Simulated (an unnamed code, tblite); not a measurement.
Species of one formula, C$_{14}$H$_{26}$MoN$_{3}$O$_{2}$P (singlet), each relaxed with r2SCAN-D4/def2-SVP in the unnamed code.

In the def2 sets Mo takes a core potential; there is no spin–orbit coupling. The xTB rows come from tblite. Correlated methods freeze 24 core orbitals; core or outer-core shells of Mo are correlated, in sets that lack core-valence functions. Single mean-field runs in def2-SVP, def2-TZVP are fitted with def2-universal-jkfit.

A: At MP2/def2-SVP the test of the restricted singlet for broken spin symmetry was undecided. B: At MP2/def2-SVP the test of the restricted singlet for broken spin symmetry was undecided.

Other spin states weren't relaxed.

A:

Cartesian coordinates in Å:
```
C 2.029 -1.728 -2.097
C 1.832 -3.080 -1.684
C 2.331 -3.208 -0.348
C 2.817 -1.926 0.057
C 2.632 -1.016 -1.026
C -1.001 -1.285 -1.909
C -2.682 -0.546 1.356
C -2.278 1.838 1.603
C 1.607 0.720 2.301
C 0.848 2.794 1.364
C -1.742 1.891 -1.617
C 0.674 1.980 -1.754
C 0.124 -2.033 1.643
C -0.895 -3.175 -0.228
Mo 0.492 -1.821 -0.258
N -1.825 0.579 1.040
N 0.857 1.347 1.228
N -0.480 1.634 -0.953
O -0.107 -2.198 2.777
O -1.702 -4.015 -0.245
P -0.295 0.456 0.300
H 1.746 -1.311 -3.063
H 1.406 -3.879 -2.292
H 2.365 -4.124 0.241
H 3.289 -1.694 1.012
H 2.919 0.035 -1.032
H -0.609 -0.436 -2.486
H -2.019 -1.028 -1.576
H -1.088 -2.148 -2.590
H -2.314 -1.452 0.861
H -2.726 -0.739 2.446
H -3.712 -0.349 1.000
H -3.353 1.984 1.387
H -2.150 1.871 2.704
H -1.736 2.684 1.163
H 2.614 1.173 2.363
H 1.726 -0.353 2.118
H 1.119 0.848 3.289
H 0.271 3.257 0.554
H 1.884 3.179 1.315
H 0.422 3.119 2.334
H -1.920 2.981 -1.697
H -1.767 1.468 -2.640
H -2.570 1.446 -1.050
H 0.777 1.339 -2.655
H 0.596 3.028 -2.097
H 1.593 1.891 -1.157
```

B:

```xyz
47

C    -0.072   -2.383   -1.680
C    -0.872   -1.336   -2.242
C    -2.243   -1.646   -2.009
C    -2.292   -2.860   -1.275
C    -0.955   -3.322   -1.066
C    -2.569   -2.302    1.612
C    -2.325    0.065    0.836
C    -1.405    2.133   -1.339
C     0.754    3.121   -0.879
C     0.007    1.123    2.816
C     2.048    1.984    1.874
C     2.238    0.364   -1.957
C     2.811   -0.660    0.158
C    -0.017   -1.797    1.602
Mo   -1.144   -1.306    0.098
N    -0.047    1.909   -0.884
N     0.879    1.152    1.655
N     1.979    0.309   -0.532
O    -3.089    0.846    1.243
O     0.649   -2.164    2.487
P     0.397    0.580    0.113
H     1.013   -2.471   -1.739
H    -0.500   -0.473   -2.796
H    -3.103   -1.056   -2.327
H    -3.198   -3.355   -0.925
H    -0.666   -4.241   -0.556
H    -3.615   -2.169    1.299
H    -2.470   -1.928    2.640
H    -2.327   -3.376    1.613
H    -1.950    1.182   -1.398
H    -1.975    2.811   -0.673
H    -1.386    2.584   -2.348
H     0.690    3.614   -1.865
H     0.414    3.850   -0.116
H     1.811    2.888   -0.691
H     0.586    0.815    3.706
H    -0.805    0.401    2.679
H    -0.437    2.118    3.023
H     2.728    1.932    1.015
H     2.595    1.626    2.767
H     1.779    3.044    2.051
H     3.266    0.729   -2.135
H     2.154   -0.628   -2.446
H     1.537    1.051   -2.447
H     2.656   -1.694   -0.214
H     3.876   -0.405    0.015
H     2.594   -0.658    1.235
```

Q: Estimate which lies lowest at each level, and how far above it the others are (kJ/mol).

A: 
```tsv
level	A	B
GFN1-xTB	23.8	0.0
GFN2-xTB	22.4	0.0
HF/def2-SVP	16.1	0.0
PBE-D4/def2-SVP	14.1	0.0
PBE-D4/def2-TZVP	14.4	0.0
r2SCAN-D4/def2-TZVP	15.5	0.0
PBE0-D4/def2-SVP	13.9	0.0
PBE0-D4/def2-TZVP	14.1	0.0
BHLYP-D4/def2-TZVP	15.3	0.0
MP2/def2-SVP	8.7	0.0
```
Point groups (tolerance 0.1 Å): A not assigned, B not assigned. A and B have the same bonds, so they are conformers or stereoisomers.

Time and hardware (inputs of 47 atoms): wall time on AMD EPYC 7R13, plus one NVIDIA H100 GPU. PBE0-D4/def2-SVP single point in the unnamed code (2 runs), 2.5 to 2.7 s each on one NVIDIA H100 GPU, with 4 threads; MP2/def2-SVP single point in the unnamed code (2 runs), 3.6 to 4.3 s each on one NVIDIA H100 GPU, with 4 threads; BHLYP-D4/def2-TZVP single point in the unnamed code (2 runs), 3.8 to 4.2 s each on one NVIDIA H100 GPU, with 4 threads; r2SCAN-D4/def2-TZVP single point in the unnamed code (2 runs), 4.6 to 5.5 s each on one NVIDIA H100 GPU, with 4 threads; PBE-D4/def2-TZVP single point in the unnamed code (2 runs), 5.5 s each on one NVIDIA H100 GPU, with 4 threads. Each time covers all that its run computed. The hosts and some GPUs were shared, and the unnamed code was a development build.
